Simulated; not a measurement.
Species: the potassium ion K+. Configuration: [Ne] 3s2 3p5.75 3d0.25 (fractional occupations, a model configuration). Method: non-relativistic Kohn-Sham, PBE, spin-polarised, spherical densities, point nucleus; open shells are filled with parallel spins first; computed with a radial shooting solver on a logarithmic mesh with Libxc functionals.

Normalised radial functions P(r) = r R(r), r in bohr:

| r | 2p down | 3s down | 3p up |
|---|---|---|---|
| 0.008781 | 0.0153 | 0.1184 | 0.0049 |
| 0.01143 | 0.0252 | 0.1463 | 0.0081 |
| 0.01489 | 0.0414 | 0.1776 | 0.0133 |
| 0.01954 | 0.0683 | 0.2117 | 0.0220 |
| 0.02545 | 0.1097 | 0.2431 | 0.0353 |
| 0.03314 | 0.1732 | 0.2666 | 0.0557 |
| 0.04315 | 0.2681 | 0.2734 | 0.0860 |
| 0.05664 | 0.4092 | 0.2502 | 0.1308 |
| 0.07375 | 0.5963 | 0.1850 | 0.1897 |
| 0.09603 | 0.8333 | 0.0685 | 0.2625 |
| 0.125 | 1.1049 | -0.0969 | 0.3419 |
| 0.1641 | 1.3803 | -0.2918 | 0.4121 |
| 0.2137 | 1.5779 | -0.4492 | 0.4386 |
| 0.2783 | 1.6304 | -0.4970 | 0.3861 |
| 0.3624 | 1.4877 | -0.3651 | 0.2234 |
| 0.4756 | 1.1529 | -0.0260 | -0.0611 |
| 0.6193 | 0.7420 | 0.4170 | -0.4019 |
| 0.8064 | 0.3779 | 0.8085 | -0.7123 |
| 1.059 | 0.1391 | 0.9839 | -0.8867 |
| 1.378 | 0.0362 | 0.8728 | -0.8521 |
| 1.795 | 0.0059 | 0.5870 | -0.6543 |
| 2.337 | 0.0005 | 0.2960 | -0.3997 |
| 3.068 | 0.0000 | 0.1041 | -0.1847 |
| 3.994 | 0.0000 | 0.0251 | -0.0640 |
| 5.201 | 0.0000 | 0.0036 | -0.0149 |
| 6.773 | 0.0000 | 0.0003 | -0.0021 |
| 8.89 | 0.0000 | 0.0000 | -0.0001 |
| 11.58 | 0.0000 | 0.0000 | 0.0000 |

2p down: eigenvalue -287.52 eV, 0 radial nodes, <r> = 0.351 bohr, 90 % of the charge inside 0.580 bohr. 3s down: eigenvalue -41.958 eV, 2 radial nodes at r = 0.108, 0.484 bohr, <r> = 1.27 bohr, 90 % of the charge inside 1.91 bohr. 3p up: eigenvalue -26.056 eV, 1 radial node at r = 0.452 bohr, <r> = 1.42 bohr, 90 % of the charge inside 2.20 bohr.

Time and hardware: the run behind this took 0.14 s of wall time on one thread (processor not recorded).
